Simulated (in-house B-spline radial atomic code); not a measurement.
The outermost shell (largest non-relativistic mean radius) with and without relativity; Dirac values are averaged over j. Computed with a B-spline radial code for spherical atoms: non-relativistic Hartree-Fock and Dirac-Hartree-Fock, averages of the configuration (point nuclei without relativity, finite nuclei with it).

For ions that NIST doesn't list, the configuration is carried over from the isoelectronic series.

```tsv
ion	configuration	outermost shell	radius non-relativistic (bohr)	radius Dirac (bohr)	radius change (%)	level non-relativistic (eV)	level Dirac (eV)	spin-orbit splitting (eV)
Ne4+	[He] 2s2 2p2	2s	0.76643	0.76522	-0.15895	-143.691	-143.91	-
Ar4+	[Ne] 3s2 3p2	3p	1.3449	1.3436	-0.093994	-73.221	-73.245	0.26767
Kr4+	[Ar] 3d10 4s2 4p2	4p	1.6216	1.6132	-0.51796	-62.628	-62.829	0.9529
Xe4+	[Kr] 4d10 5s2 5p2	5p	1.9823	1.9583	-1.2102	-52.527	-52.969	1.8288
Rn4+	[Xe] 4f14 5d10 6s2 6p2	6p	2.1763	2.0977	-3.6132	-48.380	-49.802	5.3028
Og4+	[Rn] 5f14 6d10 7s2 7p2	7p	2.4347	2.2462	-7.7418	-43.763	-47.431	14.022
```

Time and hardware: 12 timed runs behind this took 0.02 to 2.2 s of wall time each (median 0.44 s), on one thread (processor not recorded).
